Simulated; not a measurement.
The numbers below are computed, except where a source is named.
Ionisation ladder of neptunium, from Np88+ to Np92+. Each ion is in the ground configuration listed by NIST, and IE = E(next ion) - E(this ion), with E = 0 for the bare nucleus. Code: a radial shooting solver on a logarithmic mesh with Libxc functionals. Model: scalar-relativistic Kohn-Sham, LDA (Slater exchange, VWN5 correlation), spin-polarised, spherical densities, finite nucleus; open shells are filled with parallel spins first (spin-orbit coupling, left out, can overturn this in heavy ions); Fermi nuclear charge, rms radius 5.7436 fm.

\begin{tabular}{lrrrrrr}
species & configuration & E (hartree) & IE, Delta-SCF (eV) & IE, NIST (eV) & kind & error (eV) \\ \hline
Np88+ & [He] 2s2 2p1 & -13418.9462 & 29268 & 32500 & theory & -3232.3 \\
Np89+ & [He] 2s2 & -12343.3798 & 33336 & 33300 & theory & +36.0 \\
Np90+ & [He] 2s1 & -11118.3026 & 33795 & 33722 & theory & +73.0 \\
Np91+ & [He] & -9876.3535 & 133397 & 132911 & theory & +486.4 \\
Np92+ & 1s1 & -4974.0903 & 135352 & 135202 & theory & +149.9 \\
\end{tabular}

Reference values: NIST Atomic Spectra Database (exp. = measured, semi-emp. = semi-empirical, theory = theoretical value adopted there). Errors are taken from the NIST values before rounding. The ionisation energy per charge of the ion left behind rises most, in proportion, at Np91+ ([He]), from 371.38 to 1450.0 eV. Open shells are spherical and high-spin; term and fine-structure splittings are not resolved. Spin-orbit splitting is averaged out at the scalar-relativistic level.

Run times: 5 timed runs behind this took 0.03 to 0.06 s of wall time each (median 0.05 s), on one thread (processor not recorded).
